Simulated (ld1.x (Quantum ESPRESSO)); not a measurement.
# Building the TM potential for Ce (Z = 58) (PBE, scalar-relativistic).

| Item | Value |
| --- | --- |
| Element | Ce (Z = 58) |
| Generator | ld1.x (Quantum ESPRESSO) 7.5 |
| Type | norm-conserving Troullier–Martins (Kleinman–Bylander form) |
| Functional | PBE |
| Relativity | scalar-relativistic |
| Frozen core | [Xe] |
| Valence charge | 4 |
| Reference configuration | 4f1 5d1 6s2 6p0 |
| Partial waves | 6p (bound, empty): rc 3.55 bohr; 5d (bound): rc 2.10 bohr; 4f (bound): rc 1.70 bohr; 6s (bound): rc 2.75 bohr |
| Local potential | the s channel |
| Core correction | Bessel-smoothed model core inside 0.85 bohr |

All-electron outer shells of the reference configuration (PBE, scalar-relativistic, ld1.x):

```json
{"shell": "5s", "level (eV)": "-40.59", "outermost node (bohr)": "0.75", "outermost maximum (bohr)": "1.37"}
{"shell": "5p", "level (eV)": "-23.22", "outermost node (bohr)": "0.81", "outermost maximum (bohr)": "1.55"}
{"shell": "4f", "level (eV)": "-5.38", "outermost node (bohr)": "–", "outermost maximum (bohr)": "0.71"}
{"shell": "6s", "level (eV)": "-3.74", "outermost node (bohr)": "1.82", "outermost maximum (bohr)": "3.72"}
{"shell": "5d", "level (eV)": "-3.06", "outermost node (bohr)": "0.92", "outermost maximum (bohr)": "2.15"}
{"shell": "6p", "level (eV)": "-1.35", "outermost node (bohr)": "2.16", "outermost maximum (bohr)": "4.90"}
```

Does the generator finish with these settings?

No. ld1.x (Quantum ESPRESSO) 7.5 stopped with "run_pseudo: Errors in PS-KS equation": the pseudo-atom solver did not find the valence states with the expected number of nodes, which is the usual sign of a ghost state.

The calculation behind this lasted 0.46 s of wall time on one thread (processor not recorded).
